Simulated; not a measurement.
**Molecular dynamics of ClH₅N₂Si**

input.yaml

```yaml
crystal:
  periodic: [false, false, false]
  atoms:
    - { symbol: Si, position_ang: [0.040002, -0.059156, -0.056452] }
    - { symbol: Cl, position_ang: [-0.054723, -0.126335, 2.049018] }
    - { symbol: "N", position_ang: [1.602991, -0.021594, -0.787059] }
    - { symbol: H, position_ang: [2.233103, -0.811083, -0.637348] }
    - { symbol: H, position_ang: [2.115887, 0.8606, -0.805504] }
    - { symbol: H, position_ang: [-0.595363, 1.250555, -0.413335] }
    - { symbol: "N", position_ang: [-0.685207, -1.55609, -0.531966] }
    - { symbol: H, position_ang: [-1.463836, -1.925252, 0.012365] }
    - { symbol: H, position_ang: [-0.803553, -1.741144, -1.528519] }
basis:
  gaussian: { orbitals: "6-31G*" }
hamiltonian:
  xc: revpbe
  dispersion: d4
md:
  timestep: 0.5
  n_steps: 166
  ensemble: nve
  temperature: 200.0
  initial_velocities: maxwell_boltzmann
  seed: 552987
```

Launched with:

```bash
$ dft run input.yaml --threads 2 --pin off --max-ram 3072MiB --backend cpu --events-out ev --progress --plain --runs-dir out
```

It starts from a relaxed structure.

Output, in part (step lines, the closing report, with atoms numbered from 0):

```
md step     0: t =     0.00 fs  T =   200.0 K  F+E_penalty+E_count = -23459.17119039 eV  E_kin = 0.180964 eV  conserved = -23458.99022639 eV  (26 SCF iters)
[... lines left out ...]
Total energy: -23459.07663864 eV, -862.1051653367 hartree
Atom 0 at     0.031249    -0.079570    -0.072376 Å, force     1.052370     0.166566     0.785784 eV/Å
Atom 1 at    -0.044338    -0.127942     2.047387 Å, force    -0.030863    -0.037202     0.020482 eV/Å
Atom 2 at     1.620230    -0.019708    -0.757581 Å, force     0.094235    -0.241532    -0.032733 eV/Å
Atom 3 at     2.375308    -0.680706    -0.520624 Å, force    -0.430407     0.273939    -0.074351 eV/Å
Atom 4 at     1.982951     0.915585    -0.929321 Å, force     0.196986     0.086073    -0.002720 eV/Å
Atom 5 at    -0.532189     1.234417    -0.353502 Å, force    -0.375184     0.525846    -0.352899 eV/Å
Atom 6 at    -0.761813    -1.494643    -0.550639 Å, force    -0.376060    -0.565114    -0.231884 eV/Å
Atom 7 at    -1.222018    -2.082787     0.136937 Å, force    -0.101354    -0.108275     0.003667 eV/Å
Atom 8 at    -0.414205    -2.007615    -1.354944 Å, force    -0.029723    -0.100302    -0.115345 eV/Å
Dipole moment:     0.282184    -0.256006    -0.459101 e Å
```

The steps, from the saved trajectory:

```tsv
time (fs)	T (K)	potential energy less start (eV)	conserved less start (meV/atom)
0	200	0.000	0.00
2.5	137	0.057	0.08
5	122	0.071	0.04
7.5	108	0.084	0.04
10	59	0.128	0.06
12.5	54	0.133	0.08
15	115	0.077	0.03
17.5	110	0.082	0.05
20	111	0.081	0.07
22.5	148	0.047	0.01
25	84	0.106	0.07
27.5	51	0.136	0.06
30	68	0.119	0.05
32.5	69	0.119	0.03
35	42	0.144	0.09
37.5	117	0.075	0.01
40	101	0.090	0.06
42.5	82	0.107	0.06
45	103	0.088	0.05
47.5	103	0.088	0.02
50	53	0.134	0.08
52.5	89	0.101	0.03
55	82	0.108	0.04
57.5	49	0.137	0.08
60	92	0.098	0.04
62.5	108	0.084	0.04
65	76	0.112	0.07
67.5	99	0.092	0.05
70	103	0.088	0.03
72.5	52	0.134	0.08
75	78	0.110	0.04
77.5	97	0.094	0.03
80	57	0.130	0.07
82.5	81	0.108	0.05
```

The run went to its last step. The conserved energy stayed within 0.097 meV per atom of its start (net change 0.025 meV per atom), so the integration is sound. A run of 0.083 ps of so small a system gives no equilibrium averages.

The same pairs are bonded in the first frame and the last. Pairs count as bonded within 1.25 times the sum of covalent radii (0.12 Å more for H–H).

Last frame:

```xyz
9
Properties=species:S:1:pos:R:3
Si 0.031 -0.080 -0.072
Cl -0.044 -0.128 2.047
N 1.620 -0.020 -0.758
H 2.375 -0.681 -0.521
H 1.983 0.916 -0.929
H -0.532 1.234 -0.353
N -0.762 -1.495 -0.551
H -1.222 -2.083 0.137
H -0.414 -2.008 -1.355
```

The run took 7.3 min on 2 threads of Intel(R) Xeon(R) Platinum 8259CL CPU @ 2.50GHz (Skylake/Cascade Lake), with other jobs on the host, peak memory 0.13 GiB.
